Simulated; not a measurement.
Reactions of CH$_{8}$O$_{3}$Si$_{2}$, SMILES `C[SiH](O)[SiH](O)O`.

Isolated molecules relaxed with PBE0-D4/def2-TZVP; ΔE leaves out vibrations. CCSD(T)/CBS is the MP2 limit (def2-TZVPP, def2-QZVPP) plus CCSD(T) − MP2 in def2-TZVPP, frozen cores. This one scheme is used for every species. DFT in def2-TZVPP. B3LYP here is the variant with VWN-RPA as its local correlation; programs differ in this. One conformer a species, not always the lowest.

```json
{"reaction": "`C[SiH](O)[SiH](O)O` + `O[SiH2]O[SiH2]Cl` → `C[SiH](O)O[SiH2]O` + `O[SiH](O)[SiH2]Cl`", "B3LYP-D4 (kcal/mol)": "-4.1"}
{"reaction": "`C[SiH](O)[SiH](O)O` + `C=CO[Si](F)(F)F` → `C=C[SiH](O)[SiH](O)O` + `CO[Si](F)(F)F`", "B3LYP-D4 (kcal/mol)": "6.1"}
{"reaction": "`C[SiH](O)[SiH](O)O` + `O[SiH](O)O` → `O[SiH2]O` + `C[SiH](O)[Si](O)(O)O`", "B3LYP-D4 (kcal/mol)": "-0.7"}
{"reaction": "`C[SiH](O)[SiH](O)O` + CH₃OH → `CO[SiH](C)O` + `O[SiH2]O`", "B3LYP-D4 (kcal/mol)": "-31.5"}
{"reaction": "`C[SiH](O)[SiH](O)O` + `COC(C)=N` → `CO[SiH](O)[SiH](O)O` + `CC(C)=N`", "B3LYP-D4 (kcal/mol)": "-15.3"}
{"reaction": "`C[SiH](O)[SiH](O)O` + `CC[SiH2]O` → `C[SiH](O)[SiH2]O` + `OCC[SiH2]O`", "B3LYP-D4 (kcal/mol)": "42.1"}
{"reaction": "`C[SiH](O)[SiH](O)O` + `O[SiH2]C#C[SiH3]` → `O[SiH](O)C#C[SiH3]` + `C[SiH](O)[SiH2]O`", "B3LYP-D4 (kcal/mol)": "-1.2"}
{"reaction": "`C[SiH](O)[SiH](O)O` + `O[SiH2]C[SiH](O)F` → `O[SiH2]C[SiH](O)O` + `C[Si@H](O)[Si@H](O)F`", "B3LYP-D4 (kcal/mol)": "1.3"}
{"reaction": "`C[SiH](O)[SiH](O)O` + HCl → `C[SiH](O)Cl` + `O[SiH2]O`", "B3LYP-D4 (kcal/mol)": "-30.8"}
{"reaction": "`C[SiH](O)[SiH](O)O` + `O[SiH]1C=C(F)N1` → `C[SiH](O)[Si](O)(O)O` + `FC1=C[SiH2]N1`", "B3LYP-D4 (kcal/mol)": "-1.9"}
```

Question: Give the CCSD(T)/CBS values in the same order. (An estimate is asked.)

Answer: The calculation gave: -4.3, 5.6, -0.2, -32.4, -16.3, 42.9, -1.3, 1.6, -32.1, -1.7 kcal/mol.

Largest T1 diagnostic: 0.013, for `FC1=C[SiH2]N1`.

Wall-clock times of runs on species here (2 to 15 atoms): PBE0-D4/def2-TZVPP single point (27 runs), 0.2 to 13 s each on 2 to 4 threads, plus one NVIDIA H100 GPU for 9 of the runs; PBE0-D4/def2-TZVP vibrational analysis (14 runs), 1.5 s to 4.8 min each on 2 to 4 threads, plus one NVIDIA H100 GPU for 2 of the runs. They ran on various AMD EPYC, Arm Neoverse and Intel Xeon processors (where recorded). Some hosts and some GPUs were shared with other jobs. The program was a development build.
